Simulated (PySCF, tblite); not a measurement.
Isomers of C5H9FO3Si. Level: GFN2-xTB in tblite, geometry and Hessian alike; calculated harmonic values, unscaled, isolated species. This tight-binding method is rough: wavenumbers can miss measured ones by several per cent, in bad cases by 10 to 20. Modes of hydrogen on silicon can be 10 to 20 % off. One conformer each.

Electronic energies: PBE0/pcSseg-1 single points on the GFN2-xTB geometries (PySCF, gas phase).

```
                             SMILES  electronic energy, lowest = 0 (kJ/mol)
CC(=O)[C@@H]1[C@H](O[SiH3])O[C@H]1F                                   127.2
      O=C[C@@H]1C[SiH2]CO[C@H](F)O1                                   180.3
            O=C(O)/C=C(/CCF)[SiH2]O                                     0.0
            C/C(=C/C(=O)O)O[SiH2]CF                                    48.0
```

**Question.** How do GFN2-xTB zero-point energies change the relative energies?

**Answer.** 
```tsv
SMILES	ZPE (kJ/mol)	of it from modes above 1550 cm⁻¹	electronic (kJ/mol)	with ZPE, lowest = 0 (kJ/mol)	lowest mode (cm⁻¹)	rings
O=C(O)/C=C(/CCF)[SiH2]O	352.1	179.3	0.0	0.0	34	0
C/C(=C/C(=O)O)O[SiH2]CF	347.5	176.8	48.0	43.4	8	0
CC(=O)[C@@H]1[C@H](O[SiH3])O[C@H]1F	346.6	159.1	127.2	121.7	50	1
O=C[C@@H]1C[SiH2]CO[C@H](F)O1	353.4	160.7	180.3	181.6	35	1
```

The zero-point energies span 6.8 kJ/mol, from `CC(=O)[C@@H]1[C@H](O[SiH3])O[C@H]1F` to `O=C[C@@H]1C[SiH2]CO[C@H](F)O1`. The order is unchanged.

**Question.** And how do the electronic energies of GFN2-xTB itself compare?

**Answer.** `O=C(O)/C=C(/CCF)[SiH2]O` 1.6; `C/C(=C/C(=O)O)O[SiH2]CF` 2.9; `CC(=O)[C@@H]1[C@H](O[SiH3])O[C@H]1F` 0.0; `O=C[C@@H]1C[SiH2]CO[C@H](F)O1` 169.8 kJ/mol, lowest = 0. Against the energies above, taken from the same isomer `O=C(O)/C=C(/CCF)[SiH2]O`, the largest difference is 128.8 kJ/mol.

**Question.** What do entropy and thermal enthalpy add at 298.15 K and 1 bar (rigid rotor, harmonic oscillator, one conformer each)?

**Answer.** 
| SMILES | point group | symmetry number | S (J/(mol K)) | H − H(0) (kJ/mol) | ZPE + H − H(0) − TS (kJ/mol) |
| --- | --- | --- | --- | --- | --- |
| O=C(O)/C=C(/CCF)[SiH2]O | C1 | 1 | 460.4 | 34.11 | 248.9 |
| CC(=O)[C@@H]1[C@H](O[SiH3])O[C@H]1F | C1 | 1 | 447.7 | 32.74 | 245.9 |
| O=C[C@@H]1C[SiH2]CO[C@H](F)O1 | C1 | 1 | 428.7 | 30.61 | 256.2 |

Not tabulated: `C/C(=C/C(=O)O)O[SiH2]CF` (lowest mode only 8 cm⁻¹).

Wall times with 19 atoms in the input: PBE0/pcSseg-1 NMR shielding in PySCF (4 runs), 39 to 69 s each. They ran on one thread of Arm Neoverse V1 or Arm Neoverse V2. The times give a sense of scale. The hosts were shared, so the times are rough.
